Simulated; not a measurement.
The numbers below are computed, except where a source is named.
Pm IV, configuration [Kr] 4d10 4f5 5s1 5p6 (not the ground configuration).

Level of theory: scalar-relativistic Kohn-Sham, r2SCAN, spin-polarised, spherical densities, finite nucleus; open shells are filled with parallel spins first (spin-orbit coupling, left out, can overturn this in heavy ions); meta-GGA in the generalised Kohn-Sham scheme; Fermi nuclear charge, rms radius 4.962 fm (a radial shooting solver on a logarithmic mesh with Libxc functionals).

Energy parts (hartree):
part                       energy
total                 -10018.4350
kinetic                10685.0898
electron-nucleus      -24301.8410
Hartree                 3826.9434
exchange-correlation    -228.6271

Orbitals (lengths in bohr, moments of r in powers of bohr):
| orbital | occ. | eigenvalue (hartree) | <1/r> |
|---|---|---|---|
| 1s up | 1 | -1658.006 | 67.41 |
| 1s down | 1 | -1658.002 | 67.41 |
| 2s up | 1 | -271.1523 | 15.61 |
| 2s down | 1 | -271.1516 | 15.61 |
| 2p up | 3 | -242.1350 | 14.67 |
| 2p down | 3 | -242.1332 | 14.67 |
| 3s up | 1 | -60.20410 | 5.710 |
| 3s down | 1 | -60.13171 | 5.714 |
| 3p up | 3 | -51.04228 | 5.382 |
| 3p down | 3 | -50.96935 | 5.387 |
| 3d up | 5 | -38.48370 | 5.099 |
| 3d down | 5 | -38.42572 | 5.104 |
| 4s up | 1 | -12.97186 | 2.379 |
| 4s down | 1 | -12.77680 | 2.379 |
| 4p up | 3 | -9.95286 | 2.191 |
| 4p down | 3 | -9.75473 | 2.193 |
| 4d up | 5 | -5.67342 | 1.919 |
| 4d down | 5 | -5.46788 | 1.921 |
| 4f up | 5 | -1.12681 | 1.359 |
| 4f down | 0 | -0.92771 | 1.328 |
| 5s up | 1 | -2.62091 | 0.9377 |
| 5s down | 0 | -2.45472 | 0.9077 |
| 5p up | 3 | -1.85616 | 0.8117 |
| 5p down | 3 | -1.73114 | 0.7779 |
| 5d up | 0 | -0.89301 | 0.5880 |
| 5d down | 0 | -0.82314 | 0.5618 |
| 6s up | 0 | -0.75840 | 0.3953 |
| 6s down | 0 | -0.70660 | 0.3907 |

The highest occupied level is 4f up at -30.662 eV. The configuration is held as typed, so some empty levels lie below it. The density falls to 0.001 e/bohr^3 at r = 3.37 bohr. The spin density at the nucleus is 225.2 e/bohr^3 (1s 1.2, 2s 0.4, 3s -9.7, 4s 0.6, 5s 232.7). Spin moment in Bohr magnetons: 6. The electron density at the nucleus is 5.134e+05 e/bohr^3 (large components only).

The run behind this took 0.24 s of wall time on one thread (processor not recorded).
